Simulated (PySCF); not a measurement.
Mapped SMILES: `[CH3:1][c:2]1[n:3][n:4][c:5]([SiH3:6])[n:7]1[CH:8]([CH3:9])[CH3:10]` (H(Xn): hydrogen on atom n).

- NMR shieldings at PBE0/pcSseg-1/GIAO
- GFN2-xTB structure
- program: PySCF 2.14.0 with density-fitted response routines
- one conformer, gas phase, fast rotation and ring inversion assumed for equivalent nuclei, relativity neglected

δ = σ(ref) − σ, references computed at the same level: ¹³C (σ = 186.93 ppm), ¹H (σ = 31.72 ppm), ²⁹Si (σ = 349.16 ppm) vs TMS; ¹⁵N (σ = 267.73 ppm) against NH3.

| atoms | nucleus | count | δ (ppm) |
| --- | --- | --- | --- |
| C1 | ¹³C | 1 | 16.1 |
| Si6 | ²⁹Si | 1 | ? |
| C9/C10 | ¹³C | 2 | 24.0 |
| C2 | ¹³C | 1 | ? |
| N7 | ¹⁵N | 1 | ? |
| H(C8) | ¹H | 1 | 4.36 |
| H(Si6) | ¹H | 3 | 4.57 |
| N4 | ¹⁵N | 1 | 392.1 |
| H(C9)/H(C10) | ¹H | 6 | 1.52 |
| C5 | ¹³C | 1 | 151.8 |
| N3 | ¹⁵N | 1 | 375.6 |
| C8 | ¹³C | 1 | 51.0 |
| H(C1) | ¹H | 3 | ? |

Task: Estimate the values marked ?.

Result: 
- C2: 154.0 ppm, substituted aromatic carbon next to a ring nitrogen
- H(C1): 2.66 ppm, hydrogen on a methyl carbon on an aromatic ring; benzylic-type position, deshielded by the ring
- N7: 221.7 ppm, pyrrole-type ring nitrogen
- Si6: -88.6 ppm, silicon bonded to C, 3 H

Shifts are as computed. Against solution values, carbons near 30 ppm lie about +3 ppm off and those near 130 ppm about +5 ppm. Of 1211 compounds with measured shifts, 218 miss one by over three times the rms of a fit or turn the order of signals round; such compounds aren't used in these exercises. Experimental scales use liquid or dissolved standards, which lie at an offset from isolated NH3 (liquid NH3: subtract about 20 ppm). Unscaled 15N shifts of sp2 nitrogen come out 20 to 40 ppm too high even then.

Timing: the PBE0/pcSseg-1 NMR shielding run behind this (23 atoms in its input) took 72 s of wall time on one thread of Arm Neoverse V1, with a peak memory of 1.1 GiB. The host was shared with other jobs, which can slow a run.
